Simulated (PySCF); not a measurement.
## How methods differ on the ionisation energy of Md⁷¹⁺

Md⁷¹⁺ [Ar] 3d10 4s2 (1S) → Md⁷²⁺ [Ar] 3d10 4s1 (2S), as a difference of total energies. All numbers are calculated (PySCF 2.14, scalar relativity by spin-free X2C-1e, in an uncontracted even-tempered set (17 s from 13 bohr⁻², ratio 2.5; 14 p from 17 bohr⁻², ratio 2.5; 7 d from 30 bohr⁻², ratio 2.5; 4 f from 75 bohr⁻², ratio 2.7; 4 g from 110 bohr⁻², ratio 2.7)). Correlated levels: outer shells: [Ne] frozen; virtual orbitals above 40 to 60 times the deepest correlated orbital energy dropped. The calculations carry no spin-orbit coupling.

| method | ionisation energy (eV) |
| --- | --- |
| UHF | 5927.2 |
| LDA | 5939.3 |
| PBE | 5941.6 |
| PBE0 | 5938.2 |
| r2SCAN | 5932.0 |
| BHandHLYP | 5935.0 |
| revPBE | 5940.2 |
| MP2 (outer shells) | 5930.2 |
| SCS-MP2 (outer shells) | 5930.1 |

How much does correlation contribute at MP2 (outer shells)?

5930.2 − (5927.2) = 3.0 eV, measured against UHF.

Breit and QED terms and the two-electron picture change are absent.

For comparison: 5930 ± 60 eV (theoretical estimate listed by NIST; NIST Atomic Spectra Database, ionization energies).
